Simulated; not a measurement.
Breaking the Mg1–H2 bond in BrHMg (SMILES [MgH][Br]) (multiplicity 1 held, fragments rigid). Energies count from the point at 1.681 Å.
Geometry at that point (charge 0, multiplicity 1):
| atom | x (Å) | y (Å) | z (Å) |
|---|---|---|---|
| Mg | 0.0000 | 0.0000 | -1.6767 |
| H | 0.0000 | 0.0000 | -3.3577 |
| Br | 0.0000 | 0.0000 | 0.6708 |

R- and RO- levels are restricted; in cc, def2 and unpolarised 6-31G sets they are followed outwards from rest. U- levels take the lowest unrestricted solution at each point, which mixes spins at long bonds. Active spaces are followed from a long bond inwards. Levels need not reach the same state.

Correlated levels freeze the cores. Filled d and f shells under p-block atoms count as core.

Run with an electronic-structure code (Gaussian basis) for Hartree–Fock, density functionals and correlated methods. Each number belongs to the level named beside it.

```json
[
 {"level": "U-MP2/def2-SVPD", "energy at R = 5.379 Å (kJ/mol)": "267.7"},
 {"level": "R-SCS-MP2/def2-SVPD", "energy at R = 5.379 Å (kJ/mol)": "(withheld)"},
 {"level": "R-CCSD(T)/def2-SVPD", "energy at R = 5.379 Å (kJ/mol)": "270.4"},
 {"level": "U-CCSD(T)/def2-SVPD", "energy at R = 5.379 Å (kJ/mol)": "287.3"},
 {"level": "R-CCSDT(Q)/def2-SVPD", "energy at R = 5.379 Å (kJ/mol)": "286.0"},
 {"level": "CASSCF(2,2)/def2-SVPD", "energy at R = 5.379 Å (kJ/mol)": "(withheld)"},
 {"level": "FIC-NEVPT4(SD) on CASSCF(2,2)/def2-SVPD", "energy at R = 5.379 Å (kJ/mol)": "284.7"},
 {"level": "FIC-MRCISD on CASSCF(2,2)/def2-SVPD", "energy at R = 5.379 Å (kJ/mol)": "283.1"},
 {"level": "FIC-MRCISD+Q on CASSCF(2,2)/def2-SVPD", "energy at R = 5.379 Å (kJ/mol)": "287.2"}
]
```

At this long bond R-CCSD(T) (270.4 kJ/mol) falls below U-CCSD(T) (287.3) and FIC-MRCISD+Q (287.2): this is a failure of CCSD(T) on a closed-shell reference as the bond breaks, not the bond's true energy.

Question: What belongs in the gaps?

Answer: 
- R-SCS-MP2/def2-SVPD, energy at R = 5.379 Å (kJ/mol): 378.9
- CASSCF(2,2)/def2-SVPD, energy at R = 5.379 Å (kJ/mol): 251.9

Doubts at one or more of the structures used: a spin-contaminated determinant (U-MP2/def2-SVPD, U-CCSD(T)/def2-SVPD); a restricted determinant that unrestricted orbitals would lower (R-SCS-MP2/def2-SVPD, R-CCSD(T)/def2-SVPD, R-CCSDT(Q)/def2-SVPD); other coupled-cluster roots lie near (R-CCSD(T)/def2-SVPD, R-CCSDT(Q)/def2-SVPD); T1 above 0.05 (R-CCSD(T)/def2-SVPD, R-CCSDT(Q)/def2-SVPD).

The program is a code for electronic structure.
